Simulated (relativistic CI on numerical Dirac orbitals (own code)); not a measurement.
# Level scheme of Rn³⁵⁺

Method of calculation: Dirac-Coulomb-Breit CI, KLI orbitals optimised for each configuration, model QED (radiative potential, 1s self-energy scaled to tabulated hydrogen-like ionisation energies), unscaled Slater integrals (own radial code, finite nucleus).

CI space (outside the closed core [Ar] 3d10): 4s²4p⁶4d¹⁰4f⁵, 4s²4p⁶4d⁹4f⁶, 4s²4p⁶4d¹⁰4f⁴5s, 4s²4p⁶4d¹⁰4f⁴5p, 4s²4p⁶4d¹⁰4f³5s², 4s²4p⁵4d¹⁰4f⁶, 4s²4p⁶4d¹⁰4f³5s5p, 4s²4p⁶4d¹⁰4f⁴5d, 4s4p⁶4d¹⁰4f⁶, 4s²4p⁶4d¹⁰4f³5p², 4s²4p⁶4d¹⁰4f³5s5d, 4s²4p⁶4d¹⁰4f⁴6p, 4p⁶4d¹⁰4f⁷. Levels of other configurations are missing.

The lowest level is 4s²4p⁶4d¹⁰4f⁵ ⁴G°5/2, with 36 % of that term; Hund's rules for 4s²4p⁶4d¹⁰4f⁵ give ⁶H° with J = 5/2, of which the calculation keeps J, while another term leads.

| No. | Configuration | Term | J | E (cm⁻¹) | % | Lifetime (s) |
| --- | --- | --- | --- | --- | --- | --- |
| 1 | 4s²4p⁶4d¹⁰4f⁵ | ⁴G° | 5/2 | 0.0 | 36 |  |
| 2 | 4s²4p⁶4d¹⁰4f⁵ | ⁶H° | 7/2 | 43573.6 | 61 | 2.30e-04 |
| 3 | 4s²4p⁶4d¹⁰4f⁵ | ⁶H° | 5/2 | 56451.2 | 28 | 2.33e-04 |
| 4 | 4s²4p⁶4d¹⁰4f⁵ | ⁶F° | 3/2 | 61260.6 | 47 | 4.35e-04 |
| 5 | 4s²4p⁶4d¹⁰4f⁵ | ⁶F° | 1/2 | 68378.2 | 61 | 3.28e-02 |
| 6 | 4s²4p⁶4d¹⁰4f⁵ | ⁶H° | 9/2 | 71041.6 | 63 | 7.48e-04 |
| 7 | 4s²4p⁶4d¹⁰4f⁵ | ²L° | 15/2 | 83903.4 | 23 |  |
| 8 | 4s²4p⁶4d¹⁰4f⁵ | ⁶H° | 11/2 | 85835.2 | 44 | 5.86e-03 |
| 9 | 4s²4p⁶4d¹⁰4f⁵ | ⁶F° | 7/2 | 88667.6 | 44 | 4.40e-04 |
| 10 | 4s²4p⁶4d¹⁰4f⁵ | ⁴I° | 13/2 | 93002.2 | 26 | 4.19e-02 |
| 11 | 4s²4p⁶4d¹⁰4f⁵ | ⁶F° | 9/2 | 107793.0 | 35 | 1.27e-03 |
| 12 | 4s²4p⁶4d¹⁰4f⁵ | ⁶F° | 5/2 | 118390.6 | 50 | 8.78e-05 |
| 13 | 4s²4p⁶4d¹⁰4f⁵ | ⁴G° | 11/2 | 124411.0 | 24 | 5.86e-04 |
| 14 | 4s²4p⁶4d¹⁰4f⁵ | ⁴I° | 9/2 | 128254.1 | 41 | 8.92e-05 |
| 15 | 4s²4p⁶4d¹⁰4f⁵ | ⁴M° | 15/2 | 128370.8 | 33 | 2.60e-04 |
| 16 | 4s²4p⁶4d¹⁰4f⁵ | ⁴P° | 5/2 | 130967.9 | 24 | 9.78e-05 |
| 17 | 4s²4p⁶4d¹⁰4f⁵ | ⁴F° | 3/2 | 131434.4 | 57 | 9.88e-05 |
| 18 | 4s²4p⁶4d¹⁰4f⁵ | ⁴L° | 13/2 | 134141.0 | 40 | 2.48e-04 |
| 19 | 4s²4p⁶4d¹⁰4f⁵ | ⁴K° | 11/2 | 134332.6 | 35 | 1.96e-04 |
| 20 | 4s²4p⁶4d¹⁰4f⁵ | ²P° | 1/2 | 144365.6 | 64 | 1.00e-04 |
| 21 | 4s²4p⁶4d¹⁰4f⁵ | ⁴M° | 17/2 | 145715.2 | 58 | 2.43e-04 |
| 22 | 4s²4p⁶4d¹⁰4f⁵ | ⁴G° | 7/2 | 147861.0 | 30 | 1.39e-04 |
| 23 | 4s²4p⁶4d¹⁰4f⁵ | ⁶P° | 3/2 | 148342.6 | 41 | 5.22e-04 |
| 24 | 4s²4p⁶4d¹⁰4f⁵ | ²G° | 7/2 | 156668.0 | 35 | 1.01e-04 |
| 25 | 4s²4p⁶4d¹⁰4f⁵ | ⁴L° | 15/2 | 162954.7 | 52 | 3.59e-04 |
| 26 | 4s²4p⁶4d¹⁰4f⁵ | ⁴G° | 9/2 | 163422.6 | 36 | 3.38e-04 |
| 27 | 4s²4p⁶4d¹⁰4f⁵ | ⁴I° | 9/2 | 164675.4 | 29 | 1.39e-04 |
| 28 | 4s²4p⁶4d¹⁰4f⁵ | ⁴M° | 19/2 | 164852.5 | 45 | 6.60e-03 |
| 29 | 4s²4p⁶4d¹⁰4f⁵ | ⁴H° | 11/2 | 169523.4 | 28 | 3.59e-04 |
| 30 | 4s²4p⁶4d¹⁰4f⁵ | ²N° | 21/2 | 169865.7 | 44 | 6.35e-01 |

Energies count from the lowest computed level; ° marks odd parity; lifetimes are radiative, by E1, M1, E2, M2 decay to levels of this space only; some are left blank where a channel outside the calculation adds to the decay or the decay crosses a small, uncertain gap.

The mean weight of the leading LS term, summed over parents, in these 30 levels is 41 %, and that of the leading jj configuration (from the same eigenvectors) 72 %, so jj coupling describes them better and the LS labels are nominal.

At this charge energies of transitions that change n are usually good to better than 1 %, and those within a shell (Δn = 0) to a few per cent. Terms inside the open d or f shell come out 10 to 20 % too wide with unscaled integrals.

LS names give the leading component of a level, which can be under half, so a name can repeat, a term be missing and a line seem to break the LS rules.

Time and hardware: the run behind this took 20 s on one thread (processor not recorded).
